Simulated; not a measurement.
Species: the rubidium ion Rb4+. Configuration: [Ar] 3d10 4s2 4p3. Calculated with a radial shooting solver on a logarithmic mesh with Libxc functionals: Dirac Kohn-Sham, AM05, spin-unpolarised, spherical densities, finite nucleus; open shells fill j = l - 1/2 first; Fermi nuclear charge, rms radius 4.2036 fm.

Normalised radial functions P(r) = r R(r) (large component), r in bohr:

r,3p1/2,3p3/2,4s1/2
0.003852,0.0125,0.0083,0.0814
0.005016,0.0192,0.0137,0.1003
0.006479,0.0292,0.0222,0.1209
0.008437,0.0453,0.0361,0.1439
0.0109,0.0690,0.0574,0.1658
0.01419,0.1059,0.0911,0.1849
0.01833,0.1585,0.1401,0.1948
0.02387,0.2357,0.2133,0.1889
0.03083,0.3372,0.3111,0.1589
0.04015,0.4695,0.4409,0.0946
0.05186,0.6147,0.5866,-0.0032
0.06753,0.7537,0.7308,-0.1313
0.08724,0.8272,0.8159,-0.2539
0.1136,0.7649,0.7728,-0.3268
0.1467,0.5009,0.5315,-0.2867
0.1911,-0.0028,0.0485,-0.0966
0.2468,-0.6326,-0.5731,0.1920
0.3214,-1.2224,-1.1737,0.4573
0.4151,-1.5087,-1.4865,0.5049
0.5406,-1.3999,-1.4080,0.2342
0.6983,-1.0043,-1.0299,-0.2590
0.9093,-0.5366,-0.5625,-0.7586
1.175,-0.2133,-0.2292,-0.9885
1.529,-0.0556,-0.0616,-0.8705
1.976,-0.0093,-0.0107,-0.5415
2.572,-0.0008,-0.0009,-0.2235
3.323,0.0000,0.0000,-0.0604
4.327,0.0000,0.0000,-0.0088

3p1/2: eigenvalue -282.75 eV, 1 radial node at r = 0.191 bohr, <r> = 0.511 bohr, 90 % of the charge inside 0.778 bohr. 3p3/2: eigenvalue -273.59 eV, 1 radial node at r = 0.195 bohr, <r> = 0.522 bohr, 90 % of the charge inside 0.794 bohr. 4s1/2: eigenvalue -78.359 eV, 3 radial nodes at r = 0.0515, 0.209, 0.616 bohr, <r> = 1.36 bohr, 90 % of the charge inside 1.97 bohr.

The calculation behind this took 0.11 s of wall time on one thread (processor not recorded).
